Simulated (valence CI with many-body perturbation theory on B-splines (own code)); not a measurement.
Results of a calculation; reference values are marked as such.
## Ladder of approximations for Es LXVIII

Level of theory: configuration interaction combined with many-body perturbation theory (CI+MBPT): four valence electrons over a frozen Dirac-Fock core [Ar] 3d10, a basis of 11 s, 11 p, 9 d, 7 f, 5 g, 2 h, 1 i functions for each j, with the one-electron correlation potential Σ1, the two-electron term Σ2, the three-electron term Σ3, Breit, model QED; selected CI, second order for the rest (own B-spline code, finite nucleus).

The last digits are not significant, and no measured levels were compared; by estimate large intervals hold to a few tenths of a per cent, small ones and those within an open d or f shell to about a per cent.

Each rung adds one term. CI alone is the Dirac-Coulomb CI over the frozen core; QED comes last and gives the full result, which names the levels. Energies are above (4s^2 4p1/2^2) J=0 on the same rung, in eV.

Levels are named by their leading jj configuration (3d3/2^4 stands for four electrons in 3d with j = 3/2), which in mixed levels can hold well under half, so a name can repeat and another be missing.

```
                 Level  CI alone
(4s^2 4p1/2 4p3/2) J=1     464.8
(4s^2 4p1/2 4p3/2) J=2     471.2
(4s 4p1/2^2 4p3/2) J=2     634.7
(4s 4p1/2^2 4p3/2) J=1     656.8
(4s^2 4p1/2 4d3/2) J=2     711.3
(4s^2 4p1/2 4d3/2) J=1     742.0
(4s^2 4p1/2 4d5/2) J=2     820.4
(4s^2 4p1/2 4d5/2) J=3     822.3
(4s 4p1/2^2 4d3/2) J=1     882.9
(4s 4p1/2^2 4d3/2) J=2     889.3
    (4s^2 4p3/2^2) J=2     940.9
    (4s^2 4p3/2^2) J=0     954.8
(4s 4p1/2^2 4d5/2) J=3     988.1
(4s 4p1/2^2 4d5/2) J=2    1000.4
(4s^2 4p1/2 4f5/2) J=3    1082.3
(4s^2 4p1/2 4f5/2) J=2    1092.1
```

**Question.** What do these energies become with core correlation, Breit and QED?

**Answer.** (4s^2 4p1/2 4p3/2) J=1 460.9 (-3.85); (4s^2 4p1/2 4p3/2) J=2 467.1 (-4.08); (4s 4p1/2^2 4p3/2) J=2 630.1 (-4.58); (4s 4p1/2^2 4p3/2) J=1 651.6 (-5.23); (4s^2 4p1/2 4d3/2) J=2 705.1 (-6.18); (4s^2 4p1/2 4d3/2) J=1 734.6 (-7.36); (4s^2 4p1/2 4d5/2) J=2 812.5 (-7.89); (4s^2 4p1/2 4d5/2) J=3 814.3 (-7.96); (4s 4p1/2^2 4d3/2) J=1 876.2 (-6.65); (4s 4p1/2^2 4d3/2) J=2 882.4 (-6.85); (4s^2 4p3/2^2) J=2 933.1 (-7.84); (4s^2 4p3/2^2) J=0 946.9 (-7.84); (4s 4p1/2^2 4d5/2) J=3 979.6 (-8.49); (4s 4p1/2^2 4d5/2) J=2 991.8 (-8.58); (4s^2 4p1/2 4f5/2) J=3 1073.1 (-9.19); (4s^2 4p1/2 4f5/2) J=2 1083.0 (-9.08).

**Question.** How does the ionisation energy move along the ladder, and which term matters most?

**Answer.** CI alone 5266.3, + Σ1 5268.7, + Σ2 5269.4, + Σ3 5269.2, + Breit 5259.4, + QED 5258.7 eV. The largest step is Breit, -9.9 eV. NIST lists 5260 ± 40 eV (theoretical).

Run time: the run behind this took 3.4 min on one thread of Arm Neoverse V1. The host was shared, so the time is rough.
